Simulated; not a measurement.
**Molecular dynamics of Al18H4C**

Input file:

```yaml
accuracy: low
crystal:
  lattice:
    - [12.15, 0.0, 0.0]
    - [0.0, 5.727565, 0.0]
    - [0.0, 0.0, 17.863782]
  atoms:
    - { symbol: Al, position: [0.0, 0.0, 0.0559792] }
    - { symbol: Al, position: [0.3333333, 0.0, 0.0559792] }
    - { symbol: Al, position: [0.6666667, 0.0, 0.0559792] }
    - { symbol: Al, position: [0.0, 0.5, 0.0559792] }
    - { symbol: Al, position: [0.3333333, 0.5, 0.0559792] }
    - { symbol: Al, position: [0.6666667, 0.5, 0.0559792] }
    - { symbol: Al, position: [0.1666667, 0.25, 0.1361353] }
    - { symbol: Al, position: [0.5, 0.25, 0.1361353] }
    - { symbol: Al, position: [0.8333333, 0.25, 0.1361353] }
    - { symbol: Al, position: [0.1666667, 0.75, 0.1361353] }
    - { symbol: Al, position: [0.5, 0.75, 0.1361353] }
    - { symbol: Al, position: [0.8333333, 0.75, 0.1361353] }
    - { symbol: Al, position: [0.0, 0.0, 0.2162914] }
    - { symbol: Al, position: [0.3333333, 0.0, 0.2162914] }
    - { symbol: Al, position: [0.6666667, 0.0, 0.2162914] }
    - { symbol: Al, position: [0.0, 0.5, 0.2162914] }
    - { symbol: Al, position: [0.3333333, 0.5, 0.2162914] }
    - { symbol: Al, position: [0.6666667, 0.5, 0.2162914] }
    - { symbol: C, position: [0.5624362, 0.1756935, 0.4677056] }
    - { symbol: H, position: [0.5776184, -0.0012311, 0.4475531] }
    - { symbol: H, position: [0.6268381, 0.2928435, 0.4475531] }
    - { symbol: H, position: [0.4827046, 0.2371859, 0.4475531] }
    - { symbol: H, position: [0.5624362, 0.1756935, 0.5287229] }
basis:
  ecutwfc: 420.0
kpoints:
  mp_grid: { grid: [1, 2, 1] }
hamiltonian:
  xc: pbe
  dispersion: d3bj
scf:
  occupations: { method: fermi_dirac, width: 0.15 }
  lower_state_search: "off"
md:
  timestep: 0.5
  n_steps: 250
  ensemble: nve
  initial_velocities: zero
  seed: 89815
  initial_site_velocities:
    - { site: 18, velocity: [0.01061, 0.0, -0.02915] }
    - { site: 19, velocity: [0.01061, 0.0, -0.02915] }
    - { site: 20, velocity: [0.01061, 0.0, -0.02915] }
    - { site: 21, velocity: [0.01061, 0.0, -0.02915] }
    - { site: 22, velocity: [0.01061, 0.0, -0.02915] }
  constraints: [{ sites: [0, 1, 2, 3, 4, 5] }]
```

Run as:

```bash
$ dft run input.yaml --threads 1 --pin off --max-ram 3072MiB --backend cpu --events-out ev --progress --plain --runs-dir out
```

It starts from an unrelaxed structure (largest force component 0.42 eV/Å).

Output, in part (step lines):

```
md step     0: t =     0.00 fs  T =   364.1 K  F+E_penalty+E_count = -9984.04771934 eV  E_kin = 0.800023 eV  conserved = -9983.24769658 eV  (9 SCF iters)
md step    17: t =     8.50 fs  T =   376.4 K  F+E_penalty+E_count = -9984.07492853 eV  E_kin = 0.827201 eV  conserved = -9983.24772734 eV  (2 SCF iters)
md step    18: t =     9.00 fs  T =   377.4 K  F+E_penalty+E_count = -9984.07708633 eV  E_kin = 0.829361 eV  conserved = -9983.24772577 eV  (2 SCF iters)
md step    19: t =     9.50 fs  T =   378.4 K  F+E_penalty+E_count = -9984.07917346 eV  E_kin = 0.831453 eV  conserved = -9983.24772094 eV  (3 SCF iters)
md step    20: t =    10.00 fs  T =   379.3 K  F+E_penalty+E_count = -9984.08127760 eV  E_kin = 0.833563 eV  conserved = -9983.24771442 eV  (6 SCF iters)
md step    21: t =    10.50 fs  T =   380.4 K  F+E_penalty+E_count = -9984.08350757 eV  E_kin = 0.835799 eV  conserved = -9983.24770844 eV  (3 SCF iters)
md step    22: t =    11.00 fs  T =   381.5 K  F+E_penalty+E_count = -9984.08595921 eV  E_kin = 0.838254 eV  conserved = -9983.24770482 eV  (3 SCF iters)
md step    62: t =    31.00 fs  T =   445.5 K  F+E_penalty+E_count = -9984.22674041 eV  E_kin = 0.978997 eV  conserved = -9983.24774316 eV  (3 SCF iters)
[... lines left out ...]
md step   250: t =   125.00 fs  T =   319.1 K  F+E_penalty+E_count = -9983.94881214 eV  E_kin = 0.701098 eV  conserved = -9983.24771405 eV  (6 SCF iters)
```

The steps, from the saved trajectory:

```
time (fs)  T (K)  potential energy less start (eV)  conserved less start (meV/atom)
      0.0    364                             0.000                             0.00
      4.0    368                            -0.010                             0.00
      8.0    375                            -0.025                             0.00
     12.0    384                            -0.044                             0.00
     16.0    395                            -0.069                             0.00
     20.0    409                            -0.098                             0.00
     24.0    422                            -0.128                             0.00
     28.0    435                            -0.157                             0.00
     32.0    448                            -0.185                             0.00
     36.0    458                            -0.207                             0.00
     40.0    463                            -0.218                             0.00
     44.0    463                            -0.217                             0.00
     48.0    455                            -0.199                             0.00
     52.0    436                            -0.159                             0.00
     56.0    407                            -0.095                             0.00
     60.0    369                            -0.011                             0.00
     64.0    323                             0.090                             0.00
     68.0    275                             0.195                             0.00
     72.0    232                             0.289                             0.00
     76.0    200                             0.360                             0.00
     80.0    183                             0.398                             0.00
     84.0    182                             0.400                             0.00
     88.0    196                             0.369                             0.00
     92.0    219                             0.319                             0.00
     96.0    246                             0.259                             0.00
    100.0    274                             0.198                             0.00
    104.0    296                             0.150                             0.00
    108.0    310                             0.118                             0.00
    112.0    319                             0.099                             0.00
    116.0    322                             0.092                             0.00
    120.0    321                             0.095                             0.00
    124.0    320                             0.098                             0.00
```

The run went to its last step. The conserved energy stayed within 0.0026 meV per atom of its start (net change -0.00074 meV per atom), so the integration is sound. A run of 0.12 ps of so small a system gives no equilibrium averages. Limits of this set-up: coarse k mesh, thin slab, slab without dipole correction, low accuracy level.

Mean squared displacements from the first frame to the last: Al 0.08 Å², C 3.40 Å², H 4.07 Å².

Last frame:

```xyz
23
Lattice="12.1500 0.0000 0.0000 0.0000 5.7276 0.0000 0.0000 0.0000 17.8638" Properties=species:S:1:pos:R:3
Al 0.000 0.000 1.000
Al 4.050 0.000 1.000
Al 8.100 0.000 1.000
Al 0.000 2.864 1.000
Al 4.050 2.864 1.000
Al 8.100 2.864 1.000
Al 2.047 1.436 2.733
Al 6.036 1.443 2.698
Al 10.176 1.451 2.745
Al 2.035 4.294 2.626
Al 5.975 4.308 2.651
Al 10.280 4.289 2.593
Al 0.014 -0.005 4.354
Al 4.032 -0.005 4.339
Al 8.220 -0.155 3.762
Al 0.015 2.869 4.348
Al 4.048 2.868 4.347
Al 8.186 3.081 3.886
C 7.734 0.842 6.753
H 7.666 -0.139 7.226
H 8.778 1.056 6.507
H 7.128 0.830 5.839
H 7.340 1.623 7.413
```

The run took 25 min on 1 thread of Arm Neoverse V2, on a shared host, peak memory 1.2 GiB.
